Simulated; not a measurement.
The first iterations of a band of CH8OSiSn (12 atoms, charge 0, multiplicity 1).

All numbers below come from RKS PBE-D4/def2-SVP.

```json
{
  "movable images": "7",
  "climbing image": "yes",
  "spring": "5.0 eV/Å²",
  "optimiser": "quadratic models (default)",
  "start path": "through a guess of the saddle point",
  "force threshold": "0.05 eV/Å",
  "iteration limit": "60",
  "end points": "relaxed"
}
```

Image 0:

```xyz
12
Properties=species:S:1:pos:R:3
C -1.113 1.596 -0.014
Si -0.932 -0.068 0.854
O 0.652 -0.612 0.850
Sn 1.817 -1.324 -0.626
H -0.805 1.534 -1.078
H -0.491 2.370 0.480
H -2.170 1.934 0.013
H -1.846 -1.068 0.175
H -1.356 0.065 2.293
H 1.968 -0.084 -1.824
H 1.045 -2.738 -1.256
H 3.307 -1.662 0.168
```

Image 8:

```xyz
12
Properties=species:S:1:pos:R:3
C -1.166 1.466 -0.247
Si -0.470 -0.042 0.628
O 0.323 0.537 2.007
Sn 1.215 -1.317 -0.883
H -0.355 2.151 -0.563
H -1.848 2.019 0.429
H -1.738 1.162 -1.147
H 0.763 -0.145 2.543
H -1.593 -0.987 0.998
H 2.274 -0.226 -1.715
H 0.450 -2.309 -2.081
H 2.221 -2.365 0.065
```

| iteration | highest image above the first end (eV) | largest band force component (eV/Å) |
| --- | --- | --- |
| 1 | 6.687 | 18.539 |
| 2 | 4.082 | 6.939 |
| 3 | 3.898 | 2.872 |
| 4 | 3.888 | 1.408 |
| 5 | 3.624 | 1.452 |
| 6 | 3.294 | 1.588 |
| 7 | 3.154 | 1.645 |
| 8 | 2.970 | 1.050 |
| 9 | 2.643 | 1.068 |
| 10 | 2.677 | 2.111 |
| 11 | 2.650 | 1.997 |

Q: Does the band converge within its limit, and where does its top end?

A: It converged. It ended after 33 iterations with the highest image 2.827 eV above the first end. Neighbouring images differ by up to 2.8 eV, so the band resolves the path poorly. A vibrational analysis at the climbing image gives one clearly imaginary mode, 1306i cm⁻¹, and a faint second one (21i cm⁻¹) that may be numerical noise or a soft torsion: probably a first-order saddle point. The orbitals stay closed-shell, which can raise the energy where a bond breaks towards radicals; this wasn't checked here.

Run time: 8.6 min on 2 threads of Arm Neoverse V1, on a shared host, peak memory 0.16 GiB.
